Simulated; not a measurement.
Basis sets compared for Ag(CNMe)Cl (C₂H₃AgClN). The state is a singlet with charge 0. Geometry r2SCAN-D4/def2-SVP. The program on 2 threads of Intel Xeon 6975P-C on a shared host; times are rough, and most runs start from earlier orbitals.

```xyz
8

Ag   -0.563   -0.986   -2.539
C    -0.162   -0.282   -0.725
C     0.360    0.633    1.630
Cl   -1.019   -1.792   -4.618
N     0.079    0.133    0.342
H     0.162    1.714    1.662
H     1.417    0.453    1.876
H    -0.274    0.127    2.373
```

In the def2 sets Ag takes a core potential; there is no spin–orbit coupling. Another isomer (singlet) lies 0.52 eV lower at PBE0-D4/def2-TZVP; other spin states weren't run for this one.

Binding counts from free atoms (Ag doublet, C triplet, Cl doublet, N quartet, H doublet) in the same basis, without a counterpoise term.

```json
{"level": "PBE-D4/def2-SVP", "functions": "106", "energy (Eh)": "-739.3832", "HOMO (eV)": "-5.49", "LUMO (eV)": "-2.09", "binding per atom (eV)": "4.00", "wall time": "0.9 s"}
{"level": "PBE0-D4/def2-SVP", "functions": "106", "energy (Eh)": "-739.4068", "HOMO (eV)": "-6.66", "LUMO (eV)": "-1.22", "binding per atom (eV)": "3.87", "wall time": "1.4 s"}
```

(1) Estimate the rows for PBE-D4/def2-TZVP (with forces), PBE0-D4/def2-TZVP.

## Answers

(1) 
```csv
level,functions,energy (Eh),HOMO (eV),LUMO (eV),binding per atom (eV),wall time
PBE-D4/def2-TZVP (with forces),188,-739.7292,-5.71,-2.21,3.96,2 s
PBE0-D4/def2-TZVP,188,-739.7479,-6.89,-1.31,3.83,2.3 s
```
